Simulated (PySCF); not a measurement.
Members of one series of related molecules.

All values: PBE0/pcSseg-1 (PySCF) at GFN2-xTB geometries, gas phase, one conformer each.

Task: Rank by HOMO energy, highest first.
A. `N#C[C@H]([SiH3])CC=O`
B. `N#CCC[C@H]([SiH3])C#N`
C. `CC(=O)OC[C@H]([SiH3])C#N`
D. `N#C[C@H]([SiH3])CO[SiH3]`
E. `N#C[C@@H]([SiH3])CC1=CC=CO1`

Result: E (-6.88 eV), A (-8.12 eV), C (-8.45 eV), D (-8.58 eV), B (-9.01 eV).

Task: Rank by the lowest IAO charge on any atom, highest value first.
A. `N#C[C@H]([SiH3])CO[SiH3]`
B. `[C@H](C#N)([SiH3])C`
C. `[SiH3][C@H](C#N)COC(C)=O`

Result: B (-0.405 e), C (-0.477 e), A (-0.637 e).

Task: Rank by LUMO energy, highest first.
A. `N#C[C@H]([SiH3])CC=O`
B. `C(OC(=O)C)[C@@H](C#N)[SiH3]`
C. `C[C@H]([SiH3])C#N`

Result: C (0.10 eV), B (-0.15 eV), A (-1.24 eV).

All values together:

| SMILES | change | formula | μ (D) | HOMO (eV) | LUMO (eV) | lowest IAO charge (e) | highest IAO charge (e) | lowest Hirshfeld charge (e) | highest Hirshfeld charge (e) |
| --- | --- | --- | --- | --- | --- | --- | --- | --- | --- |
| C[C@H]([SiH3])C#N | parent | C3H7NSi | 4.03 | -8.68 | 0.10 | -0.405 (C) | +0.629 (Si) | -0.240 (N) | +0.340 (Si) |
| N#C[C@H]([SiH3])CC=O | H on C replaced by CHO | C4H7NOSi | 3.12 | -8.12 | -1.24 | -0.411 (C) | +0.625 (Si) | -0.236 (N) | +0.331 (Si) |
| N#C[C@@H]([SiH3])Cc1ccco1 | H on C replaced by 2-furyl | C7H9NOSi | 4.50 | -6.88 | -0.23 | -0.411 (C) | +0.622 (Si) | -0.238 (N) | +0.325 (Si) |
| N#CCC[C@H]([SiH3])C#N | H on C replaced by CH2CN | C5H8N2Si | 4.27 | -9.01 | -0.19 | -0.413 (C) | +0.633 (Si) | -0.230 (N) | +0.346 (Si) |
| N#C[C@H]([SiH3])CO[SiH3] | H on C replaced by OSiH3 | C3H9NOSi2 | 4.39 | -8.58 | -0.15 | -0.637 (O) | +0.871 (Si) | -0.237 (N) | +0.396 (Si) |
| CC(=O)OC[C@H]([SiH3])C#N | H on C replaced by OCOCH3 | C5H9NO2Si | 4.85 | -8.45 | -0.15 | -0.477 (C) | +0.635 (Si) | -0.254 (O) | +0.320 (Si) |

Conformers: `[N:1]#[C:2][C@H:3]([SiH3:4])[CH2:5][CH:6]=[O:7]` with C2–C3–C5–C6 -167°, C3–C5–C6–O7 0°; `[N:1]#[C:2][C@@H:3]([SiH3:4])[CH2:5][c:6]1[cH:7][cH:8][cH:9][o:10]1` with C2–C3–C5–C6 -178°, C3–C5–C6–C7 120°; `[N:1]#[C:2][CH2:3][CH2:4][C@H:5]([SiH3:6])[C:7]#[N:8]` with C2–C3–C4–C5 64°, C3–C4–C5–Si6 -175°; `[N:1]#[C:2][C@H:3]([SiH3:4])[CH2:5][O:6][SiH3:7]` with C2–C3–C5–O6 149°, C3–C5–O6–Si7 169°; `[CH3:1][C:2](=[O:3])[O:4][CH2:5][C@H:6]([SiH3:7])[C:8]#[N:9]` with C1–C2–O4–C5 -177°, C2–O4–C5–C6 173°, O4–C5–C6–Si7 -33°.

Task: Give the shifts from the parent, `C[C@H]([SiH3])C#N`.

Result: 
| SMILES | change in μ (D) | change in HOMO (eV) | change in LUMO (eV) |
| --- | --- | --- | --- |
| N#C[C@H]([SiH3])CC=O | -0.91 | +0.56 | -1.34 |
| N#C[C@@H]([SiH3])Cc1ccco1 | +0.47 | +1.80 | -0.33 |
| N#CCC[C@H]([SiH3])C#N | +0.24 | -0.33 | -0.29 |
| N#C[C@H]([SiH3])CO[SiH3] | +0.36 | +0.10 | -0.25 |
| CC(=O)OC[C@H]([SiH3])C#N | +0.82 | +0.23 | -0.25 |

Timing: 6 timed runs behind this (PBE0/pcSseg-1 NMR shielding; inputs of 12 to 19 atoms) took 25 s to 1.8 min of wall time each (median 73 s), on one thread of Intel Xeon at 2.5 GHz. The hosts were shared with other jobs, which can slow a run.
